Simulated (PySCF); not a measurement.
Job file and geometry (Å, from GFN2-xTB) of an NMR shielding run on `InChI=1S/C6H9ClGeO2/c1-10-8-6(9)4-2-3-5-7/h3,5,8H2,1H3`, PySCF 2.14.0, density-fitted response routines, GIAO PBE0/pcSseg-1 NMR shielding, non-relativistic, gas phase; density fitting, a coarse starting grid and PySCF grid level 2 are the driver's defaults:

```
$ OMP_NUM_THREADS=1 python probes_run.py task.json out

{"job": {"kind": "nmr", "xc": "PBE0", "basis": "pcSseg-1"}, "charge": 0, "multiplicity": 1}
C     -3.261624     0.978078     0.194635
O     -2.154652     0.113741     0.062518
Ge    -2.119370    -1.408640    -0.833156
C     -0.199485    -2.016269    -0.613334
O      0.105752    -3.146699    -0.906891
C      0.673983    -1.026415    -0.104304
C      1.330134    -0.120452     0.351356
C      2.141211     0.943425     0.892288
C      3.622683     0.579483     0.830443
Cl     4.617597     1.911709     1.482583
H     -2.918852     1.855434     0.746756
H     -3.643266     1.293997    -0.779572
H     -4.076480     0.501466     0.747319
H     -3.132075    -2.395959    -0.265323
H     -2.562802    -1.137732    -2.268552
H      1.840651     1.121616     1.928829
H      1.950808     1.858210     0.324540
H      3.942561     0.409928    -0.198045
H      3.833425    -0.305669     1.430776
```

Question: Write the output of this run.

Answer: 
```
coarse grid: 77424 points
cycle   1  E = -2920.2416387367  dE =  7.294e-01  |g| = 1.327e+00  |ddm| = 4.476e+00
cycle   2  E = -2919.4955915351  dE =  7.460e-01  |g| = 2.330e+00  |ddm| = 3.277e+00
cycle   3  E = -2920.4545203645  dE = -9.589e-01  |g| = 4.153e-01  |ddm| = 2.692e+00
cycle   4  E = -2920.4826925793  dE = -2.817e-02  |g| = 1.693e-01  |ddm| = 5.314e-01
cycle   5  E = -2920.4870136254  dE = -4.321e-03  |g| = 6.898e-02  |ddm| = 2.203e-01
cycle   6  E = -2920.4878658167  dE = -8.522e-04  |g| = 1.676e-02  |ddm| = 6.454e-02
cycle   7  E = -2920.4879099668  dE = -4.415e-05  |g| = 8.954e-03  |ddm| = 2.066e-02
cycle   8  E = -2920.4879273333  dE = -1.737e-05  |g| = 2.105e-03  |ddm| = 7.808e-03
cycle   9  E = -2920.4879283367  dE = -1.003e-06  |g| = 4.779e-04  |ddm| = 2.844e-03
final grid: 162800 points
cycle  10  E = -2920.4879670578  dE =  7.774e-08  |g| = 8.786e-04  |ddm| = 3.354e-03
cycle  11  E = -2920.4879665332  dE =  5.246e-07  |g| = 1.874e-03  |ddm| = 2.581e-03
cycle  12  E = -2920.4879672092  dE = -6.760e-07  |g| = 1.279e-04  |ddm| = 1.787e-03
cycle  13  E = -2920.4879672129  dE = -3.693e-09  |g| = 1.958e-05  |ddm| = 1.249e-04
cycle  14  E = -2920.4879672130  dE = -6.776e-11  |g| = 8.447e-06  |ddm| = 2.326e-05
converged SCF energy = -2920.4879672130

GIAO shielding tensors (ppm)
atom      isotropic    diamagn.    paramagn.     s11        s22        s33       span
  0 C      128.768     238.358    -109.590    100.661    101.055    184.586     83.925
  1 O      341.366     406.274     -64.909    295.192    340.331    388.574     93.382
  2 Ge    1436.517    2754.934   -1318.416   1257.913   1398.194   1653.445    395.531
  3 C      -27.465     256.440    -283.905   -118.963    -48.331     84.898    203.860
  4 O     -518.284     403.128    -921.412  -1437.482   -504.534    387.165   1824.646
  5 C      101.158     249.227    -148.069     14.635     20.362    268.477    253.841
  6 C       69.287     267.133    -197.846     16.403     25.058    166.401    149.998
  7 C      159.984     252.670     -92.686    139.876    157.715    182.361     42.485
  8 C      139.080     243.539    -104.459    110.102    134.878    172.261     62.160
  9 Cl     846.579    1141.899    -295.320    669.015    788.244   1082.479    413.464
 10 H       27.454      29.099      -1.645     22.695     25.607     34.059     11.364
 11 H       27.960      27.443       0.517     24.029     25.087     34.763     10.734
 12 H       27.885      26.543       1.342     23.656     25.100     34.900     11.244
 13 H       26.680      28.407      -1.727     20.511     21.996     37.534     17.023
 14 H       26.593      28.679      -2.086     20.646     22.066     37.067     16.421
 15 H       28.651      31.003      -2.352     23.390     29.782     32.782      9.392
 16 H       28.686      32.021      -3.335     23.198     30.018     32.841      9.644
 17 H       28.093      27.578       0.515     22.041     28.752     33.486     11.444
 18 H       28.054      27.260       0.794     21.963     28.669     33.529     11.566
```

Relativistic effects, spin–orbit coupling among them, are left out; they matter for Ge and for the light atoms bonded to it.

Size and cost of the density-fitted run: 246 basis functions, 2.4 min wall time on 1 thread of an Arm Neoverse N1, shared host; peak memory 1.1 GiB.
